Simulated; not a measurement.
Reactions of C$_{2}$H$_{5}$AlZn, SMILES `[CH3][Al]1[CH2][Zn]1`.

Program: an electronic-structure code. Geometries: PBE0-D4/def2-TZVP. ΔE: electronic, gas phase. CCSD(T)/CBS is the MP2 limit (def2-TZVPP, def2-QZVPP) plus CCSD(T) − MP2 in def2-TZVPP, frozen cores. This one scheme is used for every species, atoms too. DFT in def2-TZVPP. B3LYP here is the variant with VWN-RPA as its local correlation; programs differ in this. No spin–orbit coupling; open shells (•) take unrestricted orbitals. Spin–orbit coupling would lower the free atoms: a little for Al, C. For Se outer-core shells are correlated without core-valence functions, so the limit isn't a true one: a few kJ/mol of doubt a bond, and 10 to 20 or more in all where bonds break to atoms. Scalar relativity is left out up to krypton. Each species was taken in one conformer, which may not be the lowest.

```csv
reaction,PBE-D4 (kJ/mol),CCSD/CBS(def2) (kJ/mol),B3LYP-D4 (kJ/mol),HF/CBS(def2) (kJ/mol),CCSD(T)/CBS(def2) (kJ/mol)
`[CH3][Al]1[CH2][Zn]1` + `FB(F)[SeH]` → `C[Se]B(F)F` + `[CH2]1[AlH][Zn]1`,50,49,48,46,49
`[CH3][Al]1[CH2][Zn]1` + `C[Se][SiH2]O` → `CO[SiH2][Se]C` + `[CH2]1[AlH][Zn]1`,96,98,90,84,98
`[CH3][Al]1[CH2][Zn]1` → `[CH2]1[AlH][Zn]1` + `[CH2]` (triplet),491,471,475,330,483
`[CH3][Al]1[CH2][Zn]1` → Al• + 2 C• + 5 H• + Zn (atom),2792,2683,2721,1966,2737
`[CH3][Al]1[CH2][Zn]1` + H₂ → `[CH2]1[AlH][Zn]1` + CH₄,-17,-24,-23,-44,-20
```

Largest T1 diagnostic: 0.020, for `[CH2]1[AlH][Zn]1`.

Wall times of runs on species here (2 to 13 atoms): PBE-D4/def2-TZVPP single point (9 runs), 0.1 to 3.3 s each on 2 to 4 threads, plus one NVIDIA H100 GPU for one of the runs; PBE0-D4/def2-TZVP vibrational analysis (7 runs), 0.15 s to 1.8 min each on 2 to 4 threads. They ran on various AMD EPYC and Arm Neoverse processors (where recorded). Some hosts and some GPUs were shared, so the times are rough. The program was a development build.
